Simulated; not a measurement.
Reactions of `C=NB[SeH]`.

Gas-phase electronic energies from the program, PBE0-D4/def2-TZVP geometries. CCSD(T)/CBS is the MP2 limit (def2-TZVPP, def2-QZVPP) plus CCSD(T) − MP2 in def2-TZVPP, frozen cores. This one scheme is used for every species, atoms too. Functionals use def2-TZVPP. Open shells (•) are unrestricted, without spin–orbit coupling. Spin–orbit coupling would lower the free atoms: a little for B, C; clearly for Se. For Se outer-core shells are correlated without core-valence functions, so the limit isn't a true one: a few kJ/mol of doubt a bond, and 10 to 20 or more in all where bonds break to atoms. Scalar relativity is left out up to krypton. One conformer a species, not always the lowest.

```
                                              reaction  PBE-D4 (kJ/mol)  ωB97M-V (kJ/mol)  CCSD/CBS(def2) (kJ/mol)  ωB97X-V (kJ/mol)  CCSD(T)/CBS(def2) (kJ/mol)
     `C=NB[SeH]` + `N[SiH3]` → `[SiH3]NB[SeH]` + `C=N`              -15               -29                      -34               -30                         -33
`C=NB[SeH]` + `CO[SiH2]C` → `CO[SiH](C)[SeH]` + `BN=C`              -24               -24                      -22               -22                         -23
                `C=NB[SeH]` + `CCl` → `C=NBCCl` + H₂Se               55                50                       53                51                          54
                 `C=NB[SeH]` + NH₃ → `NB[SeH]` + `C=N`              -15               -31                      -33               -32                         -31
               `C=NB[SeH]` → B• + C• + 4 H• + N• + Se•             3043              2945                     2872              2945                        2927
                      `C=NB[SeH]` + H₂ → `BN=C` + H₂Se               40                33                       34                32                          39
  `C=NB[SeH]` + `O[SiH2]F` → `O[SiH](F)[SeH]` + `BN=C`              -16               -16                      -12               -13                         -12
                    `C=NB[SeH]` + CH₄ → `C=NBC` + H₂Se               64                60                       63                61                          65
                    `C=NB[SeH]` + H–F → `C=NBF` + H₂Se              -49               -66                      -57               -66                         -53
```

Largest T1 diagnostic: 0.016, for `BN=C`.

Wall times of runs on species here (2 to 13 atoms): PBE-D4/def2-TZVPP single point (19 runs), 0.1 to 3.3 s each on 2 to 4 threads, plus one NVIDIA H100 GPU for one of the runs; B97M-V/def2-TZVPP single point (16 runs), 0.15 to 13 s each on 2 to 4 threads; CCSD(T)/def2-TZVPP single point (19 runs), 0.1 s to 2.8 min each on 2 to 4 threads, plus one NVIDIA H100 GPU for one of the runs; PBE0-D4/def2-TZVP vibrational analysis (16 runs), 0.15 s to 2.5 min each on 2 to 4 threads. They ran on various AMD EPYC, Arm Neoverse and Intel Xeon processors (where recorded). Some hosts and some GPUs were shared, and the program was a development build.
